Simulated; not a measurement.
BMe2(trop) (C₉H₁₁BO₂). Total charge 0; triplet. Geometry PBE-D4/def2-SVP, that of the neutral singlet; atoms count from 1.

```xyz
23

B     0.9883   -1.1375    1.1483
C     0.4059   -2.5650    1.5998
H    -0.5967   -2.7766    1.1710
H     0.3173   -2.6219    2.7049
H     1.0855   -3.3842    1.2847
C     2.4332   -0.7024    1.6990
H     2.7511    0.2969    1.3325
H     3.2084   -1.4350    1.3911
H     2.4377   -0.6701    2.8086
O    -0.0590   -0.0142    1.4622
C    -0.5001    0.5246    0.3684
C    -1.4561    1.5644    0.3826
C    -2.0185    2.2351   -0.7081
C    -1.7954    2.0666   -2.0862
C    -0.9279    1.1563   -2.7155
C    -0.0744    0.1971   -2.1610
C     0.1321   -0.1014   -0.7958
O     0.9601   -1.0236   -0.4149
H    -1.7801    1.8621    1.3918
H    -2.7498    3.0166   -0.4424
H    -2.3698    2.7275   -2.7535
H    -0.9164    1.2026   -3.8172
H     0.5245   -0.4179   -2.8503
```

At PBE0-D4/def2-TZVP a singlet of charge 0 lies 2.16 eV below the triplet at the same geometry.

(1) Estimate the Mulliken populations from the PBE0/def2-TZVP orbitals of the program.

(2) Where does the spin sit?

(3) And the Mayer bond orders between heavy atoms (over 0.3)?

Answers

(1) 
| atom | charge (e) | spin (α − β) |
| --- | --- | --- |
| B1 | 0.19 | -0.04 |
| C2 | -0.45 | 0.07 |
| H3 | 0.11 | 0.00 |
| H4 | 0.13 | 0.00 |
| H5 | 0.13 | 0.00 |
| C6 | -0.45 | 0.07 |
| H7 | 0.11 | 0.00 |
| H8 | 0.13 | 0.00 |
| H9 | 0.13 | 0.00 |
| O10 | -0.23 | 0.27 |
| C11 | 0.25 | 0.21 |
| C12 | -0.23 | 0.42 |
| C13 | -0.07 | -0.19 |
| C14 | -0.16 | 0.58 |
| C15 | -0.07 | -0.19 |
| C16 | -0.23 | 0.42 |
| C17 | 0.25 | 0.21 |
| O18 | -0.23 | 0.27 |
| H19 | 0.14 | -0.03 |
| H20 | 0.13 | 0.01 |
| H21 | 0.14 | -0.03 |
| H22 | 0.13 | 0.01 |
| H23 | 0.14 | -0.03 |
Mulliken values depend strongly on the basis.

(2) Summed by element: B -0.04, C 1.58, H -0.08, O 0.54, of 2 unpaired in all. Largest on single atoms: C14 0.58, C16 0.42, C12 0.42.

(3) B1–C2 1.00 (1.61 Å); B1–C6 1.00 (1.61 Å); B1–O10 0.81 (1.57 Å); B1–O18 0.81 (1.57 Å); O10–C11 1.29 (1.30 Å); C11–C12 1.10 (1.41 Å); C11–C17 1.27 (1.47 Å); C12–C13 1.61 (1.40 Å); C13–C14 1.28 (1.41 Å); C14–C15 1.28 (1.41 Å); C15–C16 1.61 (1.40 Å); C16–C17 1.10 (1.41 Å); C17–O18 1.29 (1.30 Å).
